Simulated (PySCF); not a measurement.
Wall times of GIAO shielding runs at PBE0/pcSseg-1 with PySCF (density fitting, gas phase, population analyses included), each on 1 thread of an Arm Neoverse V1, shared host:

```
                  SMILES  atoms  basis functions  SCF cycles  wall time (s)
               N#CC(N)=O      7               95          15              5
                C/C=C/CF     12              120          13            7.4
                C=C(C)CF     12              120          14            8.1
                C=C(F)CC     12              120          13            7.4
            C=C[C@H](C)F     12              120          14            8.8
  [SiH3][SiH]([SiH3])CCl     14              158          12             23
               CCn1ccnc1     15              159          14             22
        C=C[C@@H]1C=NNC1     15              159          14             17
           OB(O)c1ccncc1     15              183          14             24
C#CC1=C[CH+]C[C@@H](F)S1     15              190          15             38
```

Q: How does the time grow with the number of basis functions N?

A: A log–log fit gives t ∝ N^2.9 over this range; fixed costs weigh on the small cases, and a shared host adds scatter.

Q: Estimate size and time for `c1cc(N2CCCC2)cs1`, `CCn1cccn1`, `COC(=O)C1CC1`, `CO[C@@H]1CO[C+](C)O1`.

A: c1cc(N2CCCC2)cs1: 232 functions, 54 s measured (the fit gives 59 s); CCn1cccn1: 159 functions, 15 s measured (the fit gives 19 s); COC(=O)C1CC1: 159 functions, 16 s measured (the fit gives 19 s); CO[C@@H]1CO[C+](C)O1: 181 functions, 26 s measured (the fit gives 28 s).
